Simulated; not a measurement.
Reactions of `[NH2][GeH2][CH2]Cl`.

Gas-phase electronic energies from the program, PBE0-D4/def2-TZVP geometries. CBS: MP2 limit from def2 TZ/QZ plus the TZ coupled-cluster correction, frozen cores. This one scheme is used for every species, atoms too. No spin–orbit coupling; open shells (•) take unrestricted orbitals. Spin–orbit coupling would lower the free atoms: a little for C, Cl; clearly for Ge. Elements past krypton have def2 core potentials. Bonds to Ge, Te are less sure, by a few kJ/mol each and by 10 to 20 or more in all where they break to atoms, as the def2 sets lack core-valence functions. Scalar relativity is left out up to krypton. One conformer a species, not always the lowest.

```json
{"reaction": "`[NH2][GeH2][CH2]Cl` + `C=N` → `C=[N][GeH2][NH2]` + `CCl`", "CCSD(T)/CBS(def2) (kJ/mol)": "-23"}
{"reaction": "`[NH2][GeH2][CH2]Cl` + `OBF` → `[NH2][GeH2][O]BF` + `CCl`", "CCSD(T)/CBS(def2) (kJ/mol)": "?"}
{"reaction": "`[NH2][GeH2][CH2]Cl` + H₂Te → `ClC[TeH]` + `[NH2][GeH3]`", "CCSD(T)/CBS(def2) (kJ/mol)": "34"}
{"reaction": "`[NH2][GeH2][CH2]Cl` + HCl → `[NH2][GeH2][Cl]` + `CCl`", "CCSD(T)/CBS(def2) (kJ/mol)": "-101"}
{"reaction": "`[NH2][GeH2][CH2]Cl` → C• + Cl• + Ge• + 6 H• + N•", "CCSD(T)/CBS(def2) (kJ/mol)": "?"}
{"reaction": "`[NH2][GeH2][CH2]Cl` + CH₄ → `[CH3][GeH2][CH2]Cl` + NH₃", "CCSD(T)/CBS(def2) (kJ/mol)": "17"}
{"reaction": "`[NH2][GeH2][CH2]Cl` + H₂ → `Cl[CH2][GeH3]` + NH₃", "CCSD(T)/CBS(def2) (kJ/mol)": "-15"}
{"reaction": "`[NH2][GeH2][CH2]Cl` + H–F → `[F][GeH2][CH2]Cl` + NH₃", "CCSD(T)/CBS(def2) (kJ/mol)": "-48"}
{"reaction": "`[NH2][GeH2][CH2]Cl` + NH₃ → `N[CH2][GeH2][NH2]` + HCl", "CCSD(T)/CBS(def2) (kJ/mol)": "?"}
```

Task: Fill in the missing values. (An estimate is asked.)

Result: The calculation gave: `[NH2][GeH2][CH2]Cl` + `OBF` → `[NH2][GeH2][O]BF` + `CCl`: -59.9 kJ/mol; `[NH2][GeH2][CH2]Cl` → C• + Cl• + Ge• + 6 H• + N•: +3182.1 kJ/mol; `[NH2][GeH2][CH2]Cl` + NH₃ → `N[CH2][GeH2][NH2]` + HCl: +24.6 kJ/mol.

Largest T1 diagnostic: 0.013, for `OBF`.

Wall-clock times of runs on species here (2 to 12 atoms): PBE0-D4/def2-TZVP vibrational analysis (14 runs), 0.15 s to 2.2 min each; PBE0-D4/def2-TZVP relaxation (19 runs), 0.15 to 75 s each. They ran on 2 to 4 threads of various AMD EPYC and Arm Neoverse processors (where recorded). Some hosts were shared, and the program was a development build.
